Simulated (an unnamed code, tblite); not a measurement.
Forces on Cu(NCMe)Cl (C₂H₃ClCuN) at its B3LYP-D4/def2-SVP geometry. Total charge 0; singlet.

The xTB rows come from tblite.

GFN1-xTB (tblite), largest force 0.95 eV/Å:

```xyz
8
positions Å, forces eV/Å
Cu   -0.258    0.080   -2.705   -0.074    0.024   -0.791
N    -0.084    0.024   -0.860    0.090   -0.028    0.948
C     0.027   -0.009    0.291   -0.033    0.011   -0.349
C     0.165   -0.052    1.737   -0.002    0.000   -0.019
H    -0.507    0.685    2.202    0.195   -0.216   -0.161
H     1.203    0.181    2.023   -0.307   -0.068   -0.109
H    -0.091   -1.055    2.111    0.073    0.295   -0.135
Cl   -0.455    0.145   -4.798    0.058   -0.019    0.615
```

GFN2-xTB (tblite), largest force 0.57 eV/Å:

```
Cu 0.052 -0.016 0.540
N -0.003 0.001 -0.031
C 0.030 -0.008 0.304
C -0.054 0.016 -0.566
H 0.195 -0.221 -0.233
H -0.323 -0.068 -0.179
H 0.069 0.307 -0.206
Cl 0.035 -0.012 0.371
```

r2SCAN-D4/def2-TZVP (unnamed code), largest force 0.48 eV/Å:

```
Cu 0.021 -0.006 0.220
N -0.021 0.008 -0.232
C -0.005 0.002 -0.057
C -0.005 0.001 -0.053
H 0.175 -0.193 -0.144
H -0.275 -0.061 -0.097
H 0.065 0.265 -0.120
Cl 0.045 -0.015 0.481
```

Wall time with 8 atoms in the input: r2SCAN-D4/def2-TZVP single point in the unnamed code, 3.8 s on 4 threads, on Arm Neoverse V2. The hosts were shared, so the times are rough. The unnamed code was a development build.
